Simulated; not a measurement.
Computed with an electronic-structure code on PBE0-D4/def2-TZVP structures; ΔE is electronic, products minus reactants. CCSD(T)/CBS adds triple-zeta CCSD(T) − MP2 to the extrapolated MP2 energy (def2 sets, frozen cores). This one scheme is used for every species. DFT in def2-TZVPP. B3LYP here is the variant with VWN-RPA as its local correlation; programs differ in this. Scalar relativity is left out up to krypton.

Consider the ligand exchange at a Zn–N bond: `B[N](C)[ZnH]` + H–F → `[F][ZnH]` + `BNC`.

CCSD(T)/CBS gives -0.69 eV.

Q: Another level gave -0.70 eV. Which?
A. r2SCAN/def2-TZVPP
B. B3LYP/def2-TZVPP
C. PBE0-D4/def2-TZVPP
D. HF/def2-TZVPP

A: C. PBE0-D4 -0.70, r2SCAN -0.77, HF/def2-TZVPP -0.96, B3LYP -0.87 eV.

Largest T1 diagnostic among the species: 0.018.

In def2-TZVPP, CCSD(T) changes the Hartree–Fock value by +0.33 eV (the triples alone add +0.05 eV) and MP2 changes it by +0.38 eV. The D4 term adds +0.09 eV with B3LYP and +0.05 eV with PBE0; it sums over pairs of atoms, weighted by their polarisabilities, and B3LYP, whose exchange is more repulsive, gets the larger term.

CCSD(T)/CBS has its own doubt, a few kJ/mol, so smaller differences from it don't rank the levels.

Wall-clock times of runs on species here (2 to 10 atoms): PBE0-D4/def2-TZVPP single point (4 runs), 0.15 to 2.2 s each; PBE0-D4/def2-TZVP vibrational analysis (3 runs), 1.2 to 28 s each. They ran on 2 to 4 threads of various AMD EPYC and Arm Neoverse processors (where recorded). Some hosts were shared, and the program was a development build.
